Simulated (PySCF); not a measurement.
Identify the unknown among the candidates.

All candidates are C5H8O4Si.

| technique | computed result |
| --- | --- |
| Rotational structure | rotational constants A, B, C: 3.713, 0.482, 0.451 GHz [GFN2-xTB] |
| 13C NMR | chemical shifts (computed TMS as zero) by class: 164.7 (1 C), 164.3 (1 C), 51.4 (1 C), 8.1 (2 C) ppm [GIAO PBE0/pcSseg-1] |
| 1H NMR | chemical shifts (computed TMS as zero) by class: 5.26 (1 H), 4.93 (3 H), 1.07 (2 H), 0.79 (2 H) ppm [GIAO PBE0/pcSseg-1] |
| Dipole | 0.97 D [PBE0/pcSseg-1] |
| NMR, other nuclei | isotropic shieldings of nuclei other than C and H, by class: -115 (1 O), -91 (1 O), 112 (1 O), 153 (1 O), 385 (1 Si) ppm [GIAO PBE0/pcSseg-1] |

The electronic properties come from PySCF, for the isolated species, density fitting. Levels stand in brackets. The structure is a single GFN2-xTB conformer in the gas phase; no vibrational or solvent corrections. NMR values are class means; diastereotopic atoms form classes of their own.

Problem. Which candidate is it?
A. `C=C[C@@H]1O[SiH2]O[C@H](C=O)O1`
B. `CO[SiH](C#CC(=O)O)OC`
C. `C=C[C@@H]1OC(=O)O[C@H]1O[SiH3]`
D. `O=C(O[SiH3])C(=O)OC1CC1`
E. `O=C[C@@H]1CC[SiH2]OC(=O)O1`

Solution. D. It is `O=C(O[SiH3])C(=O)OC1CC1`. Numbering: `[O:1]=[C:2]([O:3][SiH3:4])[C:5](=[O:6])[O:7][CH:8]1[CH2:9][CH2:10]1`. Its formula, C5H8O4Si, gives 3 degrees of unsaturation: 1 ring and 2 π bonds in the structure found. 5 carbons fall into 4 classes; from least to most shielded: ester carbonyl carbon [C5] (164.7 ppm), carbonyl carbon [C2] (164.3 ppm), ring sp3 carbon bound to oxygen [C8] (51.4 ppm), three-membered-ring carbon [C9/C10] (8.1 ppm, 2 C). Hydrogen classes from least to most shielded: 1 H on an sp3 carbon bound to oxygen, C8 (5.26 ppm), 3 H on an oxygen-bound silicon, Si4 (4.93 ppm), 2 H on 2 three-membered-ring carbons, C9/C10 (1.07 ppm), 2 H on 2 three-membered-ring carbons, C9/C10 (0.79 ppm). The other shieldings belong to: -115 ppm, carbonyl oxygen [O1]; -91 ppm, ester carbonyl oxygen [O6]; 112 ppm, ester single-bonded oxygen [O7]; 153 ppm, oxygen singly bound to a carbonyl carbon [O3]; 385 ppm, oxygen-bound silicon [Si4]. The optimised geometry has point group C1 and is an asymmetric top.

The others, at the same levels:
- `CO[SiH](C#CC(=O)O)OC` fails: its computed 13C shifts are 157.6 (1 C), 98.5 (1 C), 97.4 (1 C), 50.6 (2 C) ppm, 1H shifts are 6.37 (1 H), 4.74 (1 H), 3.89 (6 H) ppm and rotational constant A is 1.572 GHz (against 3.713 GHz).
- `C=C[C@@H]1O[SiH2]O[C@H](C=O)O1` fails: it has 5 carbon classes against 4; its computed 13C shifts are 207.5 (1 C), 144.5 (1 C), 134.7 (1 C), 98.5 (1 C), 98.5 (1 C) ppm, 1H shifts are 10.01 (1 H), 6.09 (1 H), 6.07 (1 H), 6.05 (1 H), 5.85 (1 H), 5.63 (1 H), 5.37 (1 H), 5.18 (1 H) ppm and rotational constant A is 1.504 GHz (against 3.713 GHz).
- `O=C[C@@H]1CC[SiH2]OC(=O)O1` fails: it has 5 carbon classes against 4; its computed 13C shifts are 200.3 (1 C), 150.7 (1 C), 86.2 (1 C), 30.3 (1 C), 13.8 (1 C) ppm, 1H shifts are 9.90 (1 H), 5.12 (1 H), 4.89 (1 H), 4.80 (1 H), 2.91 (1 H), 2.26 (1 H), 1.23 (1 H), 0.77 (1 H) ppm and rotational constant A is 1.414 GHz (against 3.713 GHz).
- `C=C[C@@H]1OC(=O)O[C@H]1O[SiH3]` fails: it has 5 carbon classes against 4; its computed 13C shifts are 158.8 (1 C), 140.6 (1 C), 123.8 (1 C), 101.4 (1 C), 88.9 (1 C) ppm, 1H shifts are 6.14 (1 H), 5.99 (1 H), 5.74 (1 H), 5.54 (1 H), 4.89 (3 H), 4.84 (1 H) ppm and rotational constant A is 1.914 GHz (against 3.713 GHz).

Each candidate is one conformer, not necessarily the lowest. The conformers computed, where there is a choice (atom-mapped SMILES and torsion angles):
- `[O:1]=[C:2]([O:3][SiH3:4])[C:5](=[O:6])[O:7][CH:8]1[CH2:9][CH2:10]1`: O1–C2–O3–Si4 2°, O1–C2–C5–O6 -152°, C2–C5–O7–C8 -178°, C5–O7–C8–C9 -147°
- `[CH3:1][O:2][SiH:3]([C:4]#[C:5][C:6](=[O:7])[OH:8])[O:9][CH3:10]`: C1–O2–Si3–C4 -60°, O2–Si3–O9–C10 175°, H–O8–C6–C5 180°
- `[CH2:1]=[CH:2][C@@H:3]1[O:4][C:5](=[O:6])[O:7][C@H:8]1[O:9][SiH3:10]`: C1–C2–C3–O4 6°, O7–C8–O9–Si10 15°

The conformers of `C=C[C@@H]1O[SiH2]O[C@H](C=O)O1` and `O=C[C@@H]1CC[SiH2]OC(=O)O1` aren't listed.

Cost: 5 timed runs behind this (PBE0/pcSseg-1 NMR shielding; inputs of 18 atoms) needed 51 to 84 s of wall time each (median 52 s), on one thread of various Arm Neoverse processors. The hosts were shared with other jobs.
